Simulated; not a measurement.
```yaml
crystal:
  periodic: [false, false, false]
  atoms:
    - {symbol: C, position_ang: [0.328706, -2.319367, -2.707099]}
    - {symbol: C, position_ang: [0.864275, -0.788391, 0.233327]}
    - {symbol: C, position_ang: [4.110637, -1.089950, 1.048536]}
    - {symbol: C, position_ang: [-1.001717, -2.238223, 2.619272]}
    - {symbol: C, position_ang: [0.150239, 2.516846, 0.004061]}
    - {symbol: Si, position_ang: [-3.589219, 3.742972, -0.927586]}
    - {symbol: F, position_ang: [-4.694677, 2.630966, -4.032328]}
    - {symbol: F, position_ang: [-3.670667, 7.218811, -1.031309]}
    - {symbol: F, position_ang: [-5.996732, 2.762434, 1.383323]}
    - {symbol: H, position_ang: [1.609796, -1.294778, -4.466781]}
    - {symbol: H, position_ang: [-1.985981, -2.250100, -3.349490]}
    - {symbol: H, position_ang: [0.980962, -4.629862, -2.572939]}
    - {symbol: H, position_ang: [4.577512, -0.026852, 3.155437]}
    - {symbol: H, position_ang: [4.728296, -3.406796, 1.236421]}
    - {symbol: H, position_ang: [5.520221, -0.081749, -0.619920]}
    - {symbol: H, position_ang: [-3.346011, -2.170521, 2.094051]}
    - {symbol: H, position_ang: [-0.694344, -1.152367, 4.743820]}
    - {symbol: H, position_ang: [-0.377634, -4.546110, 2.876119]}
    - {symbol: H, position_ang: [0.686223, 3.602468, 2.094043]}
    - {symbol: H, position_ang: [1.598595, 3.541251, -1.634876]}
basis:
  gaussian: {orbitals: aug-pcseg-2}
total_charge: -1
magnetization: {spin_polarized: true, initial_magnetization: 1}
hamiltonian: {xc: {name: B3LYP}}
```

```sh
$ dft run in.yaml --threads 4 --pin off --events-out ev --progress --plain --max-ram 41984MiB --backend cuda --devices 0, --max-vram 37GiB
```

Output, abridged:

```
Functional definition: B3LYP
2624 factors; their error is unknown
mean field evaluation 1: about -21279.5426 eV, gradient 6.5e1 eV
mean field evaluation 2: about -19574.5625 eV, gradient 3.3e2 eV
mean field evaluation 4: about -20231.7494 eV, gradient 3.2e2 eV
mean field evaluation 8: about -21324.4468 eV, gradient 5.0e0 eV
mean field evaluation 16: about -21332.3661 eV, gradient 1.3e-1 eV
mean field evaluation 64: about -21331.4995 eV, gradient 1.5e-2 eV
mean field -21332.36646561 eV, -783.9500080138 hartree, gradient 5.1e-6 eV, S^2 9.436072; 12 other end points of the search recorded, 0 dependent functions left out
reference -21332.36728915 eV, -783.9500382786 hartree; 42, 41 occupied and 629, 630 virtual orbitals, 2624 factors
Total energy: -21332.36728915 eV, -783.9500382786 hartree
```

Something in this input is off. What?

The geometry is stretched to more than twice its size. The run converged. The result belongs to that input, not to the molecule as meant.

B3LYP here is the variant with VWN-RPA as its local correlation; programs differ in this.
